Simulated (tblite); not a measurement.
C5H13O2P.
Z-matrix (Å and degrees, GFN2-xTB geometry), rows numbered from 1:
```
C 
C   1  1.5219
P   2  1.8359  1  109.35
O   3  1.4693  2  113.31  1    56.82
C   3  1.8365  2  107.08  1   -70.13
C   5  1.5282  3  112.56  2  -152.65
C   6  1.5359  5  112.14  3   -46.03
O   7  1.3984  6  113.23  5   -53.44
H   1  1.0879  2  110.97  3  -172.30
H   1  1.0887  2  109.47  3   -52.37
H   1  1.0885  2  110.86  3    67.08
H   2  1.0902  1  111.84  3  -122.59
H   2  1.0935  1  110.23  3   116.57
H   3  1.3981  2  102.73  1  -179.74
H   5  1.0947  3  105.61  2    87.42
H   5  1.0905  3  110.08  2   -29.57
H   6  1.0918  5  110.14  3    74.60
H   6  1.0921  5  108.80  3  -166.91
H   7  1.1010  6  108.82  5    70.21
H   7  1.0945  6  109.12  5  -172.03
H   8  0.9688  7  107.79  6    80.83
```

Calculated harmonic vibrations of the isolated species, GFN2-xTB (tblite), most abundant isotopes, no scaling. The method is semi-empirical: single wavenumbers can be off by several per cent or more. Modes of hydrogen on phosphorus can be 10 to 20 % off. One conformer, not necessarily the lowest.

Harmonic wavenumbers (cm⁻¹): 58.5, 71.5, 117.4, 151.7, 163.6, 195.1, 201.7, 241.0, 298.3, 344.0, 427.0, 502.5, 517.8, 659.7, 724.0, 752.4, 765.1, 856.1, 893.4, 909.7, 939.4, 983.6, 1007.6, 1021.9, 1053.7, 1078.7, 1107.7, 1135.0, 1161.6, 1212.3, 1230.3, 1244.9, 1260.3, 1271.5, 1328.9, 1334.0, 1354.2, 1406.2, 1425.7, 1436.1, 1469.7, 1475.9, 1491.8, 1493.8, 2254.2, 2858.3, 2938.7, 2948.2, 2956.8, 2974.0, 2976.9, 2980.6, 2986.1, 3023.8, 3028.1, 3034.0, 3449.4.

A = 3194, B = 989.2, C = 899.6 MHz; mass 136.065 u (most abundant isotopes); point group C1, symmetry number 1.

Q: What is the zero-point energy?

A: Half the sum of the wavenumbers: 38592 cm⁻¹ = 110.34 kcal/mol.

Q: What is S at 298.15 K and 1 bar for an ideal gas of classical rigid rotors and harmonic oscillators?

A: Translation 40.66, rotation 29.12, vibration 30.38: S = 100.2 cal/(mol K).

Q: And Cp and H(298.15 K) − H(0)?

A: Cp = 39.74 cal/(mol K), of which vibrations give 31.80 (their classical limit is 57 R = 113.3); H(298.15 K) − H(0) = 7.21 kcal/mol without the zero-point energy, 4.84 from vibrations.

Q: Which modes carry the vibrational entropy at 298.15 K?

A: 58.5 cm⁻¹: 4.51; 71.5 cm⁻¹: 4.11; 117.4 cm⁻¹: 3.14; 151.7 cm⁻¹: 2.65; 163.6 cm⁻¹: 2.51; 195.1 cm⁻¹: 2.18 cal/(mol K); the other 51 give 11.28 together.

Q: Blend soft modes into free rotors: weight 1/[1 + (100 cm⁻¹/ν̃)⁴] for the oscillator and the rest for a rotor with moment μB/(μ + B), μ = h/(8π²ν), B = 10⁻⁴⁴ kg m². What vibrational entropy results?

A: 28.46 cal/(mol K) in place of 30.38, which changes −T·S at 298.15 K by +0.57 kcal/mol.

Hindered rotation and anharmonicity are outside this model. Other conformers, if any are populated, would add a mixing term that is left out. The structure is chiral; the term R ln 2 for an equal mix with its mirror image is left out.

The GFN2-xTB harmonic vibrations run behind this (21 atoms in its input) needed 1.3 s of wall time on one thread of Arm Neoverse N1, with a peak memory of 0.18 GiB. The host was shared with other jobs, which can slow a run.
